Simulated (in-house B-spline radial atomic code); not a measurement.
**Removing one electron from Fr+**

Closed shell [Xe] 4f14 5d10 6s2 6p6. Computed with an all-electron radial atomic-structure program (B-spline basis): Koopmans values of Dirac-Hartree-Fock plus a diagonal self-energy, in second order or with its direct term screened (direct RPA, with the hole-particle interaction, or full time-dependent Hartree-Fock), linearised in energy; no-pair Dirac-Coulomb Hamiltonian, finite nucleus. Shifts add to the Koopmans value (the ΔSCF shift is orbital relaxation alone); the final value takes TDHF screening with Breit and QED.

Command:
```bash
python run_mb.py task.json out
```
Settings (nuclear radius in fm, box in bohr, cutoff in hartree):
```
basis_form          2
Z                   87
core_configuration  [Xe] 4f14 5d10 6s2 6p6
rms_radius          5.6951
mass_number         223
speed_of_light      137.036
box_radius          21.062
lmax                7
intervals           64
virtual_cutoff      30276.0
```

Time taken, with all properties: 5.4 min on 1 thread of Arm Neoverse N1 (shared host).

Energies in eV:

```tsv
subshell	Koopmans	ΔSCF shift	second order	direct RPA	hole-particle	TDHF	Breit + QED	final
6p3/2	20.385	-0.557	?	?	?	?	?	?
6p1/2	25.667	-0.787	0.256	0.474	0.185	0.199	-0.056	25.810
```

Task: What does the self-energy do to 6p3/2?

Result: It shifts the removal energy by 0.628 eV in second order, 0.544 with direct RPA, 0.427 with the hole-particle term and 0.470 with TDHF screening (quasi-particle weight 0.947); Breit and QED add -0.002 eV. The final value is 20.854 eV, against 22.4 ± 1.9 eV (NIST, semi-empirical).
